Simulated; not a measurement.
Gas-phase electronic energies from the program, PBE0-D4/def2-TZVP geometries. CBS: MP2 limit from def2 TZ/QZ plus the TZ coupled-cluster correction, frozen cores. This one scheme is used for every species. DFT in def2-TZVPP. B3LYP here is the variant with VWN-RPA as its local correlation; programs differ in this. Elements past krypton have def2 core potentials. For Te outer-core shells are correlated without core-valence functions, which leaves a few kJ/mol of doubt a bond. Each species was taken in one conformer, which may not be the lowest.

`OC[TeH]` + `C1[O][AlH][SiH2]1` → `[TeH]C1[O][AlH][SiH2]1` + CH₃OH  (formal exchange of groups at a Te–C bond)

`OC[TeH]`:

Cartesian coordinates in Å:
```
O 1.043 0.710 -0.777
C -0.045 -0.128 -0.573
Te -1.402 0.484 1.017
H 1.547 0.774 0.038
H 0.230 -1.159 -0.336
H -0.643 -0.117 -1.483
H -0.730 -0.564 2.114
```

`C1[O][AlH][SiH2]1`:

```xyz
9

C    -0.331   -0.251    0.998
O     0.915    0.465    1.103
Al    1.386    0.834   -0.513
Si   -0.681   -0.341   -0.902
H    -1.112    0.287    1.545
H    -0.226   -1.241    1.454
H     2.700    1.619   -0.914
H    -1.929    0.355   -1.324
H    -0.722   -1.727   -1.448
```

`[TeH]C1[O][AlH][SiH2]1`:

Z-matrix (Å, degrees):
```
C
O 1 1.421
Al 1 2.523 2 41.4
Te 1 2.166 2 113.1 3 -120.8
Si 1 1.933 2 105.1 3 3.7
H 1 1.095 2 109.9 3 125.4
H 3 1.579 1 157.2 2 -2.9
H 4 1.661 1 94.0 2 88.9
H 5 1.491 1 112.3 2 112.5
H 5 1.486 1 115.6 2 -122.5
```

CH₃OH:

```xyz
6

C     0.304    0.186    0.000
O    -1.085   -0.028    0.103
H     0.475    1.252    0.150
H     0.697   -0.086   -0.988
H     0.869   -0.361    0.765
H    -1.260   -0.962   -0.028
```

```tsv
level	ΔE (kJ/mol)
B3LYP	2.1
HF/def2-QZVPP	-1.1
```

Problem. What does CCSD(T)/CBS give? (An estimate is asked.)

Solution. The program gave: -11.4 kJ/mol. The listed levels differ from it by 13.5, 10.3 kJ/mol.

Largest T1 diagnostic among the species: 0.016.

In def2-TZVPP, CCSD(T) changes the Hartree–Fock value by −8.7 kJ/mol (the triples alone add −2.0 kJ/mol) and MP2 changes it by −13.8 kJ/mol. The D4 term adds −8.7 kJ/mol with B3LYP and −4.8 kJ/mol with PBE0; it sums over pairs of atoms, weighted by their polarisabilities, and B3LYP, whose exchange is more repulsive, gets the larger term.

CCSD(T)/CBS has its own doubt, a few kJ/mol and more with outer-core shells, so smaller differences from it don't rank the levels.

Wall times of runs on species here (6 to 10 atoms): PBE0-D4/def2-TZVPP single point (4 runs), 1.2 to 4.9 s each on 2 to 4 threads; MP2/def2-QZVPP single point (3 runs), 13 to 29 s each on 2 to 4 threads; PBE0-D4/def2-TZVP relaxation (4 runs), 6 to 71 s each on 2 to 4 threads; CCSD(T)/def2-TZVPP single point (4 runs), 6.5 s to 5 min each on 2 to 4 threads; PBE0-D4/def2-TZVP vibrational analysis (3 runs), 29 to 83 s each on 2 threads; CCSD(T)/def2-QZVPP single point, 87 s on 2 threads. They ran on Arm Neoverse V1 or Intel Xeon 6975P-C (where recorded). Some hosts were shared, so the times are rough. The program was a development build.
